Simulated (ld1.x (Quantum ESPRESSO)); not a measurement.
Values are calculated unless marked as measured or tabulated.
**Hardness and transferability of assorted potentials**

Generated with ld1.x 7.5 (TM, RRKJ, ultrasoft, PAW), atompaw 4.2 or ONCVPSP 4.0.1. The cutoff is in Ry: for ld1.x and atompaw files where the sum of valence levels is converged to 10 mRy in a Bessel basis, for ONCV files where the hardest occupied wave has 1 mHa per electron of residual kinetic energy. The error is the largest all-electron minus pseudo excitation energy over each file’s own four to seven test configurations (ionisations up to +4, promotions, holes and added fractions of an electron), all of which were solved. The labels leave out finer settings (local radius, basis sizes, second energies), which also bear on the numbers. Spin-polarised tests are not counted. The rows are a selection from randomly drawn settings: files with unsolved tests, undetermined cutoffs or missed reference levels are left out.

| element | potential | cutoff (Ry) | largest error (meV) | bound ghosts |
| --- | --- | --- | --- | --- |
| Sc | RRKJ, LDA (PZ), scalar-relativistic, rc 3.00/2.85/1.50 (spd), local smoothed, core correction no, reference 3d1 4s2 4p0 | 60 | +398 | none |
| Ge | PAW, LDA (PZ), scalar-relativistic, rc 1.65/1.60/1.45 (spd), local smoothed, core correction yes, reference 3d10 4s2 4p2 | 55 | -12 | none |
| Sn | TM semilocal, LDA (PZ), scalar-relativistic, rc 1.85/2.60/2.70 (spd), local d, core correction no, reference 5s1.5 5p2.5 | 18 | +272 | none |
| Rn | TM, PBE, scalar-relativistic, rc 1.50/1.85/1.00 (spd), local s, core correction yes, reference 5d10 6s2 6p6 | 110 | -216 | none |

**Question.** Fill in the row for Hf: PAW, BLYP, scalar-relativistic, rc 1.80/2.10/2.40 (spd), local smoothed, core correction yes, reference 5s2 5p6 5d2 6s2 6p0.

**Answer.** cutoff 25 Ry, largest error -71 meV, bound ghosts: none.

**Question.** Fill in the row for Ir: TM semilocal, PBE, scalar-relativistic, rc 1.80/2.00/1.85 (spd), local s, core correction yes, reference 5p6 5d7 6s2 6p0.

**Answer.** cutoff 40 Ry, largest error +669 meV, bound ghosts: none.

**Question.** Fill in the row for Pb: TM semilocal, BP86, scalar-relativistic, rc 2.05/2.50 (sp), local s, core correction yes, reference 6s1.75 6p2.25.

**Answer.** cutoff 21 Ry, largest error -548 meV, bound ghosts: none.

Run times: 7 timed runs behind this took 1.2 to 7.8 s of wall time each (median 1.5 s), on one thread (processor not recorded).
